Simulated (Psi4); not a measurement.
Cl6In2, singlet, at a GFN2-xTB geometry (such geometries of metal compounds can be far from the true shape) (core potentials on In); HSE06/def2-SV(P) in Psi4 1.11.

Psi4 was given this input:
```
memory 2 GB

molecule {
0 1
In    1.79213589   -0.01152494   -0.00829581
In   -1.79213589    0.01152494    0.00829581
Cl    0.01119462    1.74632090   -0.00771055
Cl    2.77807937   -0.00877940    2.04497948
Cl    2.75891222   -0.02682813   -2.07061025
Cl   -0.01119462   -1.74632090    0.00771055
Cl   -2.75891222    0.02682813    2.07061025
Cl   -2.77807937    0.00877940   -2.04497948
}

set {
  basis def2-sv(p)
}

energy('hse06')
print_variables()
```

What the program printed (banner, timings and long lists left out):

```
   => Loading Basis Set <=

    Name: DEF2-SV(P)
    Role: ORBITAL
    Keyword: BASIS

    !!!  WARNING: ECP capability is in beta. Please check occupations closely.  !!!

         ---------------------------------------------------------
                                   SCF
               by Justin Turney, Rob Parrish, Andy Simmonett
                          and Daniel G. A. Smith
                              RKS Reference
         ---------------------------------------------------------

  ==> Geometry <==

    Molecular point group: ci
    Full point group: Ci

    Geometry (in Angstrom), charge = 0, multiplicity = 1:

       Center              X                  Y                   Z               Mass
    ------------   -----------------  -----------------  -----------------  -----------------
         IN           1.792135890000    -0.011524940000    -0.008295810000   114.903878776000
         IN          -1.792135890000     0.011524940000     0.008295810000   114.903878776000
         CL           0.011194620000     1.746320900000    -0.007710550000    34.968852682000
         CL           2.778079370000    -0.008779400000     2.044979480000    34.968852682000
         CL           2.758912220000    -0.026828130000    -2.070610250000    34.968852682000
         CL          -0.011194620000    -1.746320900000     0.007710550000    34.968852682000
         CL          -2.758912220000     0.026828130000     2.070610250000    34.968852682000
         CL          -2.778079370000     0.008779400000    -2.044979480000    34.968852682000

  Running in ci symmetry.

  Rotational constants: A =      0.02092  B =      0.00833  C =      0.00702 [cm^-1]
  Rotational constants: A =    627.31146  B =    249.74486  C =    210.34556 [MHz]
  Nuclear repulsion = 1383.979865059463691

  Charge       = 0
  Multiplicity = 1
  Electrons    = 144
  Nalpha       = 72
  Nbeta        = 72

  ==> Algorithm <==

  SCF Algorithm Type is DF.
  DIIS enabled.
  MOM disabled.
  Fractional occupation disabled.
  Guess Type is SAD.
  Energy threshold   = 1.00e-06
  Density threshold  = 1.00e-06
  Integral threshold = 1.00e-12

  ==> Primary Basis <==

  Basis Set: DEF2-SV(P)
    Blend: DEF2-SV(P)
    Number of shells: 68
    Number of basis functions: 160
    Number of Cartesian functions: 170
    Spherical Harmonics?: true
    Max angular momentum: 2

  Core potential: DEF2-SV(P)
    Number of shells: 8
    Number of ECP primitives: 36
    Number of ECP core electrons: 56
    Max angular momentum: 3

  ==> DFT Potential <==

   => LibXC <=

    Version 7.1.2
    S. Lehtola, C. Steigemann, M. J. T. Oliveira, and M. A. L. Marques,  SoftwareX 7, 1–5 (2018) (10.1016/j.softx.2017.11.002)

   => Composite Functional: HSE06 <=

    HSE06 Hyb-GGA Exchange-Correlation Functional

    J. Heyd, G. E. Scuseria, and M. Ernzerhof,  J. Chem. Phys. 118, 8207 (2003) (10.1063/1.1564060)
    J. Heyd, G. E. Scuseria, and M. Ernzerhof,  J. Chem. Phys. 124, 219906 (2006) (10.1063/1.2204597)
    A. V. Krukau, O. A. Vydrov, A. F. Izmaylov, and G. E. Scuseria,  J. Chem. Phys. 125, 224106 (2006) (10.1063/1.2404663)

    Deriv               =              1
    GGA                 =           TRUE
    Meta                =          FALSE

    Exchange Hybrid     =           TRUE
    MP2 Hybrid          =          FALSE

   => Exchange Functionals <=

    1.0000   short-range part of the PBE (default w=0 gives PBEh) [omega = 0.1100]
    -0.2500   short-range part of the PBE (default w=0 gives PBEh) [omega = 0.1100]

   => Exact (HF) Exchange <=

    -0.2500            HF,LR [omega = 0.1100]
    0.2500               HF

   => Correlation Functionals <=

    1.0000   Perdew, Burke & Ernzerhof

   => LibXC Density Thresholds  <==

    XC_HYB_GGA_XC_HSE06:  1.00E-15

   => Molecular Quadrature <=

    Radial Scheme          =       TREUTLER
    Pruning Scheme         =           NONE
    Nuclear Scheme         =       TREUTLER

    Blocking Scheme        =         OCTREE
[...]

  ==> Integral Setup <==

  SCF_SUBTYPE=INCORE selected. In-core MEM_DF algorithm will be used.
  Using in-core AOs.

  ==> MemDFJK: Density-Fitted J/K Matrices <==

    J tasked:                   Yes
    K tasked:                   Yes
    wK tasked:                  Yes
    Omega:                1.100E-01
    Algorithm:                 Core
    Schwarz Cutoff:           1E-12
    Mask sparsity (%):      16.2813
    Fitting Condition:        1E-10

   => Auxiliary Basis Set <=

  Basis Set: (DEF2-SV(P) AUX)
    Blend: DEF2-UNIVERSAL-JKFIT
    Number of shells: 320
    Number of basis functions: 1204
    Number of Cartesian functions: 1548
    Spherical Harmonics?: true
    Max angular momentum: 5

  Minimum eigenvalue in the overlap matrix is 1.9784157939E-02.
  Reciprocal condition number of the overlap matrix is 5.1535698060E-03.
    Using symmetric orthogonalization.

  ==> Pre-Iterations <==

  SCF Guess: Superposition of Atomic Densities via on-the-fly atomic UHF (no occupation information).

   -------------------------
    Irrep   Nso     Nmo
   -------------------------
     Ag        80      80
     Au        80      80
   -------------------------
    Total     160     160
   -------------------------

  ==> Iterations <==

                           Total Energy        Delta E     RMS |[F,P]|

   @DF-RKS iter SAD: -3138.43985872758094   -3.13844e+03   0.00000e+00
   @DF-RKS iter   1: -3140.01712227292774   -1.57726e+00   4.61061e-03 DIIS/ADIIS
   @DF-RKS iter   2: -3140.07533067425129   -5.82084e-02   3.33508e-03 DIIS/ADIIS
   @DF-RKS iter   3: -3140.14252030272610   -6.71896e-02   5.10837e-04 DIIS/ADIIS
   @DF-RKS iter   4: -3140.14444300591003   -1.92270e-03   8.74702e-05 DIIS
   @DF-RKS iter   5: -3140.14450417571379   -6.11698e-05   2.33652e-05 DIIS
   @DF-RKS iter   6: -3140.14450790857336   -3.73286e-06   7.61616e-06 DIIS
   @DF-RKS iter   7: -3140.14450830009855   -3.91525e-07   7.03791e-07 DIIS
  Energy and wave function converged.

  ==> Post-Iterations <==

   Electrons on quadrature grid:
      Ntotal   =  144.0000694709 ; deviation = 6.947e-05

    Orbital Energies [Eh]
    ---------------------

    Doubly Occupied:

[...]
    Virtual:

[...]
      80Ag    61.070085

    Final Occupation by Irrep:
             Ag    Au
    DOCC [    36,   36 ]
    NA   [    36,   36 ]
    NB   [    36,   36 ]

  @DF-RKS Final Energy: -3140.14450830009855

   => Energetics <=

    Nuclear Repulsion Energy =           1383.9798650594636911
    One-Electron Energy =               -7243.3343375243421178
    Two-Electron Energy =                2874.5705015892508527
    DFT Exchange-Correlation Energy =    -155.3605374244712038
    Empirical Dispersion Energy =           0.0000000000000000
    VV10 Nonlocal Energy =                  0.0000000000000000
    Total Energy =                      -3140.1445083000985505

Computation Completed

Properties will be evaluated at   0.000000,   0.000000,   0.000000 [a0]

Properties computed using the SCF density matrix

 Multipole Moments:

 ------------------------------------------------------------------------------------
     Multipole            Electronic (a.u.)      Nuclear  (a.u.)        Total (a.u.)
 ------------------------------------------------------------------------------------

 L = 1.  Multiply by 2.5417464519 to convert [e a0] to [Debye]
 Dipole X            :          0.0000000            0.0000000            0.0000000
 Dipole Y            :          0.0000000            0.0000000            0.0000000
 Dipole Z            :          0.0000000            0.0000000            0.0000000
 Magnitude           :                                                    0.0000000

 ------------------------------------------------------------------------------------

  Variable Map:
  ----------------------------------------------------------------------------
[...]
  Array Variable Map:
  ----------------------------------------------------------------------------
[...]
[...]
```
